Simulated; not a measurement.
## Reading a saddle point

A first-order saddle point of TiSi2NH8Cl3O, closed shell, PBE0-D4/def2-TZVP, with one imaginary mode of 665i cm⁻¹:

```
16
angstrom
Ti -0.8412 -0.7767 -0.7205
Cl 1.6857 -2.0032 -1.0394
Cl -0.8468 -0.3427 -2.8681
Cl -2.9665 -0.5339 -0.1850
N 0.0109 0.5994 0.1472
Si 1.0133 0.3446 1.5700
Si -0.0843 2.2347 -0.5057
H 0.5340 -2.6765 -0.4261
O -0.6752 -2.5416 -0.0027
H 0.5179 1.2304 2.6544
H 0.8936 -1.0704 1.9879
H 2.4228 0.6884 1.2597
H 0.1980 3.1670 0.6178
H 0.9306 2.4175 -1.5705
H -1.4436 2.4772 -1.0399
H -1.3490 -3.2145 0.1210
```

Computed with an electronic-structure code (basis: def2-TZVPP and def2-QZVPP); correlated methods freeze the cores. Extrapolation: Hartree–Fock as exp(−7.88 √X), correlation as X^−2.97.

Q: Which contacts change along the imaginary mode, and what lies on either side? (Judge from chemistry; the calculation decides.)

A: Computed: The step is TiSi₂NH₆Cl₃ ([SiH3][N]([SiH3])[Ti]([Cl])([Cl])[Cl]) + H₂O → TiSi₂NH₇Cl₂O ([OH][Ti]([Cl])([Cl])[N]([SiH3])[SiH3]) + HCl, with the molecules in contact on both sides. Shortening one way: Ti1–O9, Cl2–H8; lengthening the same way: Ti1–Cl2, H8–O9.
```tsv
pair	one side (Å)	saddle (Å)	other side (Å)
Ti1–O9	2.32	1.91	1.79
Cl2–H8	2.59	1.47	1.29
Ti1–Cl2	2.24	2.83	4.06
H8–O9	0.96	1.29	1.93
```

Q: Which side is lower, and how far does the saddle lie above each? (An estimate is asked for; the value comes from the calculation.)

A: Computed: The side with Ti1–Cl2, H8–O9 short is lower by 0.553 eV; the saddle lies 0.970 eV above it and 0.417 eV above the other (CCSD(T) at an estimated basis limit (MP2 extrapolated from triple and quadruple zeta, plus CCSD(T) − MP2 in triple zeta); electronic energies).

No T1 diagnostic of these runs exceeds 0.023.

The step is the kind of ligand exchange by which a precursor binds to a hydroxyl group, or is hydrolysed, in atomic layer deposition of oxides. Here a small cluster stands in for the surface site.

Labels in which every atom is bracketed show which atoms are joined, not bond orders.

For scale, one of the runs: CCSD(T)/def2-TZVPP, 448 basis functions, launched by `dft run in.yaml --threads 4 --pin off --events-out ev --progress --plain --max-ram 46080MiB --backend cuda --devices 0, --max-vram 37GiB`. Hardware: 4 CPU threads of an AMD EPYC 7R13 and a share of one NVIDIA H100, shared host. Wall time 66 s; peak host memory 1.1 GiB.
